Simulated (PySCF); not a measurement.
TDDFT excited states: CCuFO

Cu(CO)F, CCuFO (singlet state).
SMILES: `[O+]#[C-]->[Cu][F]`

Method: TDDFT wB97X-D/def2-SVPD, vertical, gas phase, core orbitals frozen in the response in PySCF. Isolated species at its PBE0-D3(BJ)/def2-SVP geometry, gas phase.

| state | E (eV) | λ (nm) | ν̃ (cm⁻¹) | f | symmetry | main configurations (H = HOMO, L = LUMO) |
| --- | --- | --- | --- | --- | --- | --- |
| S1 | 4.35 | 285.3 | 35060 | 0.026 | Π | H→L/L+1 (≥94%) |
| S2 | 4.35 | 285.2 | 35060 | 0.026 | Π | H→L/L+1 (≥94%) |
| S3 | 4.60 | 269.3 | 37130 | 0.0000 | – | H-2/H-1→L/L+1 (≥84%) |
| S4 | 4.75 | 261.1 | 38300 | 0.0000 | – | H-2/H-1→L/L+1 (≥76%) |
| S5 | 4.75 | 261.1 | 38300 | 0.0000 | – | H-2/H-1→L/L+1 (≥76%) |
| S6 | 5.16 | 240.4 | 41600 | 0.0000 | – | H-4→L/L+1 (50%), H-3→L/L+1 (50%) |
| S7 | 5.16 | 240.4 | 41600 | 0.0000 | – | H-4→L/L+1 (50%), H-3→L/L+1 (50%) |
| S8 | 5.38 | 230.2 | 43430 | 0.0042 | Π | H-3→L/L+1 (≥43%), H-4→L/L+1 (≥43%) |
| S9 | 5.38 | 230.2 | 43430 | 0.0042 | Π | H-3→L/L+1 (≥43%), H-4→L/L+1 (≥43%) |
| S10 | 6.07 | 204.3 | 48950 | 0.234 | Σ+ | H-2/H-1→L/L+1 (≥79%), H→L+2 (14%) |
| S11 | 6.95 | 178.4 | 56050 | 0.0000 | – | H-5→L/L+1 (≥41%), H-6→L/L+1 (≥41%) |
| S12 | 7.02 | 176.7 | 56610 | 0.0000 | – | H-6→L/L+1 (≥37%), H-5→L/L+1 (≥37%) |
| S13 | 7.02 | 176.7 | 56610 | 0.0000 | – | H-6→L/L+1 (≥37%), H-5→L/L+1 (≥37%) |
| S14 | 7.10 | 174.6 | 57280 | 0.029 | Π | H-2/H-1→L+2 (≥70%), H-2/H-1→L+5 (≥12%) |
| S15 | 7.10 | 174.6 | 57280 | 0.029 | Π | H-2/H-1→L+2 (≥70%), H-2/H-1→L+5 (≥12%) |

Triplets (Tamm–Dancoff): T1 4.05 eV, H→L/L+1 (≥93%); T2 4.05 eV, H→L/L+1 (≥93%); T3 4.26 eV, H-2/H-1→L/L+1 (≥79%), H-6→L/L+1 (≥10%).

The lowest singlet level (S1/S2) lies at 4.35 eV (285 nm, ultraviolet) and is of moderate strength. The strongest level in the table is S10 at 6.07 eV (204 nm, f = 0.234). S1/S2, S4/S5, S6/S7, S8/S9, S12/S13 and S14/S15 lie within about 0.01 eV of each other in each set; the point group C∞v has degenerate representations, and within a degenerate level the listed configurations can mix freely. For S1 the Löwdin share of copper is 62% in HOMO and 21% in LUMO; for S10 the Löwdin share of copper is 32% in HOMO-2 and 21% in LUMO. The listed states span 2.75 eV, and the widest gap between neighbours is 0.88 eV (S10 to S11). Weighted by f, the mean energy of these states is 5.96 eV. The oscillator strengths of these states sum to 0.353; summed over the whole spectrum of an exact calculation they would give the number of electrons, 52 (Thomas–Reiche–Kuhn). No computed singlet lies in the visible range (380 to 750 nm); the lowest, at 285 nm, stands 1.08 eV above its violet end (3.26 eV). The vertical ionisation energy (ΔSCF) is 10.81 eV, 3.71 eV above S15. Symmetry labels in C∞v follow from the direction of the transition dipole and are given only for states with f of 0.002 or more. Orbitals of the list HOMO-3 to LUMO+2 that lie within 0.01 eV of each other are written together with a slash and their weights summed (≥ marks a lower bound); for degenerate orbitals outside that list single weights are arbitrary. Singlets were solved by full linear response, triplets in the Tamm–Dancoff approximation.

Timing: the TDDFT wB97X-D/def2-SVPD run behind this (4 atoms in its input) took 31 s of wall time on one thread (processor not recorded).
